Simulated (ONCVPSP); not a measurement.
## Configuration tests for polonium (Po) (ONCV)

* Element: polonium
* Generator: ONCVPSP 4.0.1
* Type: optimised norm-conserving Vanderbilt (ONCV)
* Functional: PBE
* Relativity: scalar-relativistic
* Frozen core: [Xe] 4f14
* Valence charge: 16
* Reference configuration: 5d10 6s2 6p3 (charge +1)
* Partial waves: 6s: rc 1.85 bohr, ncon 4, nbas 8, qcut 2.2 1/bohr, 1 projector; 6p: rc 2.00 bohr, ncon 4, nbas 7, qcut 2.2 1/bohr, 1 projector; 5d: rc 1.80 bohr, ncon 4, nbas 9, qcut 5.6 1/bohr, 2 projectors, debl 1.6 Ha
* Local potential: polynomial inside 1.30 bohr (lpopt 5, dvloc0 3 Ha)
* Core correction: Teter function, fcfact 2, rcfact 1.5

Energies are relative to the spin-unpolarised reference configuration 5d10 6s2 6p3; without spin polarisation the order of configurations can differ from experiment. Not all tests gave a result: 1 of 4 tests not solved or not reliable.

| valence configuration | charge | ΔE all-electron (eV) | error AE − PS (meV) |
| --- | --- | --- | --- |
| 5d10 6s2 6p4 | 0 | -9.210 | -0.1 |
| 5d10 6s2 6p2 | +2 | 16.996 | -12 |
| 5d10 6s0 6p6 | 0 | 14.022 | -57 |

Note: ghosts flagged at negative energy: s at -121.1 eV, p at -31.0 eV; no localised positive-energy state flagged. A true bound ghost makes a file unfit for plane-wave use.

The ONCVPSP run behind this needed 4.5 s of wall time on one thread (processor not recorded).
